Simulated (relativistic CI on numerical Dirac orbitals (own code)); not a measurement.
# Ac3+: 6p photoemission

Computed with this model: Dirac-Coulomb-Breit CI, separate exchange-only KLI orbitals for each configuration, QED by a radiative potential, multiplet model of photoemission in the sudden approximation, unscaled Slater integrals; configurations [Xe] 4f14 5d10 6s2 6p6 → [Xe] 4f14 5d10 6s2 6p5; 300 K; Lorentzian 1.12 eV and Gaussian 0.5 eV FWHM. Energies are those of the free ion, without screening or charge transfer. The energies are binding energies and can lie tens of eV above those of solids. S is read from ⟨S²⟩ = S(S + 1).

free ion: ground-state S = 0.00, centroid 46.33 eV. Peaks (eV, height): 43.8 (100), 51.4 (50).

Strongest unbroadened transitions for free ion:

| Energy (eV) | Relative strength |
| --- | --- |
| 43.83 | 100.0 |
| 51.35 | 50.0 |
